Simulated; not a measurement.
Cn, 112 electrons, occupied as [Rn] 5f14 6d10 7s1.5 7d0.5 (fractional occupations, a model configuration). Calculated with a radial shooting solver on a logarithmic mesh with Libxc functionals: Dirac Kohn-Sham, PBEsol, spin-unpolarised, spherical densities, point nucleus; open shells fill j = l - 1/2 first.

Normalised radial functions P(r) = r R(r) (large component), r in bohr:

```
   r/bohr * 6p3/2, o 7d3/2 (the largest magnitude, 1.06, reaches the edge; | marks zero, & curves that meet)
0.0004473                             &
0.0007769                             &
 0.001349                             &
 0.002343                             &
 0.004102                             o*
 0.007124                             o *
  0.01237                             o   *
  0.02149                             o     *
  0.03732                             o   *
  0.06481                        *    o
   0.1126                        *    o
   0.1971                             o         *
   0.3422                      *      o
   0.5944                        *    o
    1.032                            o|                          *
    1.793                             o             *
    3.114                             |&
    5.407                             * o
    9.467                             *    o
    16.44                             *      o
    28.55                             * o
    49.59                             &
```

6p3/2: eigenvalue -55.971 eV, 4 radial nodes at r = 0.0486, 0.135, 0.300, 0.642 bohr, <r> = 1.23 bohr, 90 % of the charge inside 1.76 bohr. 7d3/2: eigenvalue -0.437 eV, 4 radial nodes at r = 0.115, 0.294, 0.687, 2.20 bohr, <r> = 15.7 bohr, 90 % of the charge inside 22.4 bohr.

Timing: the run behind this took 0.36 s on one thread (processor not recorded).
